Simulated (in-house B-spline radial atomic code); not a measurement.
Ionising the americium ion Am⁴⁺ with different functionals

Computed with an all-electron radial atomic-structure program (B-spline basis): scalar-relativistic (spin-free X2C) Hamiltonian, Fermi nucleus of rms radius 5.9048 fm, spin-polarised at highest spin, spherical fractional occupations for the functionals, the average over the highest-spin determinants for Hartree-Fock. The ionisation energy is the difference of two self-consistent energies, [Rn] 5f5 → [Rn] 5f4, without Breit or QED terms; ε is the level of the shell that loses the electron (its least bound occupied spin orbital). There is no spin-orbit coupling in this Hamiltonian.

Hybrids are left out here: with spherical fractional occupations of an open shell their exact exchange keeps a self-interaction that integer-occupation calculations don't have.

```
           method          rung  ΔSCF (eV)  -ε(5f) (eV)
     Hartree-Fock  Hartree-Fock      51.60        53.73
         LDA VWN5           LDA      53.99        45.96
         LDA PW92           LDA      53.98        45.95
LDA exchange-only           LDA      52.37        44.39
              PBE           GGA      53.83        45.80
           PBEsol           GGA      53.84        45.81
             BLYP           GGA      53.52        45.49
             RPBE           GGA      53.80        45.76
             PW91           GGA      53.88        45.85
             BP86           GGA      53.87        45.84
             AM05           GGA      53.85        45.81
             OLYP           GGA      54.30        46.22
             TPSS      meta-GGA      53.75        45.72
             SCAN      meta-GGA      53.78        45.77
           r2SCAN      meta-GGA      53.94        45.94
          revTPSS      meta-GGA      53.77        45.74
```

(1) How do they compare with the NIST value?

Answers

(1) NIST lists 50 eV ± 1.9 (tabulated theory, ground level to ground level). Errors run from +1.60 to +4.30 eV. The correlated functionals all miss on the same side by more than they spread, so the cause is common to them (spin-orbit coupling, Breit-QED terms, multiplet and fine-structure energies, or a listed next ion that isn't the cheapest removal here) and closeness doesn't rank the functionals. Hartree-Fock also lacks correlation.

Timing: 16 timed runs behind this needed 0.67 to 1.2 s of wall time each (median 0.74 s), on one thread (processor not recorded).
